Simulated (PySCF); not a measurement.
Fill in the blanks.

Species: MnBr2 (sextet state).
Geometry (PBE0-D3(BJ)/def2-SVP, Å), atoms numbered from 1 in this order:
```xyz
3
MnBr2 angstrom
Mn    -0.006   -0.032   -0.007
Br    -0.096   -0.144    2.319
Br     0.086    0.079   -2.332
```

```json
{"property": "point group", "level": "PBE0-D3(BJ)/def2-SVP", "value": "?"}
{"property": "rotational constant B (linear)", "level": "PBE0-D3(BJ)/def2-SVP", "value": "0.590 GHz"}
{"property": "dipole moment", "level": "PBE0-D3(BJ)/def2-SVP", "value": "0.00 D"}
{"property": "isotropic g value", "level": "unrestricted PBE0/def2-TZVP with a decontracted core, mean-field spin–orbit", "value": "?"}
{"property": "spin squared ⟨S²⟩", "level": "unrestricted PBE0/def2-TZVP with a decontracted core", "value": "?"}
{"property": "largest isotropic hyperfine couplings (means over sets of like nuclei)", "level": "unrestricted PBE0/def2-TZVP with a decontracted core, mean-field spin–orbit", "value": "55Mn +66.7 (Mn1), 79Br +4.7 (Br2/Br3) MHz"}
{"property": "zero-field splitting D", "level": "unrestricted PBE0/def2-TZVP with a decontracted core, mean-field spin–orbit", "value": "?"}
```

Gas-phase values; electronic properties from PySCF, density fitting. Geometry: PBE0-D3(BJ)/def2-SVP; no solvent, vibrations or thermal averaging. Scalar relativity, which matters for contact couplings of copper and heavier atoms, is left out.

Task: Give the spin squared ⟨S²⟩.

Result: 8.768.

Task: The point group?

Result: D∞h.

Task: Give the zero-field splitting D.

Result: 1.619 cm⁻¹.

Task: The isotropic g value?

Result: 2.0073.

B corresponds to 0.0197 cm⁻¹ (most abundant isotopes). Point group D∞h forbids a permanent dipole, so the rigid molecule has no electric-dipole pure rotational spectrum. g_iso is shifted by about +4940 ppm from the free-electron value 2.002319. ⟨S²⟩ is 0.018 above the pure-spin value S(S + 1) = 8.75.

Time and hardware: of two timed runs behind this (inputs of 3 atoms), the shorter needed 2.3 min of wall time and the longer 5.2 min, on one thread of Intel Xeon Platinum 8488C. For example: PBE0-D3(BJ)/def2-SVP geometry optimisation, 2.3 min. The hosts were shared, so the times are rough.
